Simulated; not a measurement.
`[AlH2][O]C=S` + `[OH][GaH2]` → `[AlH2][O][GaH2]` + `OC=S`  (ligand exchange at the Al–O bond)

Gas-phase electronic energies from the program, PBE0-D4/def2-TZVP geometries. CCSD(T)/CBS adds triple-zeta CCSD(T) − MP2 to the extrapolated MP2 energy (def2 sets, frozen cores). This one scheme is used for every species. Functionals use def2-TZVPP. B3LYP here is the variant with VWN-RPA as its local correlation; programs differ in this. For Ga outer-core shells are correlated without core-valence functions, which leaves a few kJ/mol of doubt a bond. Scalar relativity is left out up to krypton. One conformer a species, not always the lowest.

```csv
level,ΔE (kJ/mol)
B3LYP-D4,-14.8
PBE,-14.6
PBE0,-15.4
HF/def2-TZVPP,-17.9
```

Question: What does CCSD(T)/CBS give? (An estimate is asked.)

Answer: the program gave: -13.8 kJ/mol. The listed levels differ from it by -1.0, -0.8, -1.6, -4.1 kJ/mol.

Largest T1 diagnostic among the species: 0.018.

At CCSD(T), def2-SVP lies −8.3 kJ/mol from the extrapolated value and def2-TZVPP −2.4 kJ/mol. Leaving LDA and LC-ωPBE aside and taking each functional with its dispersion term where it has one, the values, not all of them listed here, spread over 6.1 kJ/mol, from B97M-V to revPBE-D4.

CCSD(T)/CBS has its own doubt, a few kJ/mol and more with outer-core shells, so smaller differences from it don't rank the levels.

Wall-clock times of runs on species here (5 to 7 atoms): revPBE-D4/def2-TZVPP single point (4 runs), 0.8 to 1.6 s each; PBE0-D4/def2-TZVP vibrational analysis (4 runs), 22 to 75 s each. They ran on 2 threads of various AMD EPYC, Arm Neoverse and Intel Xeon processors (where recorded). Some hosts were shared with other jobs. The program was a development build.
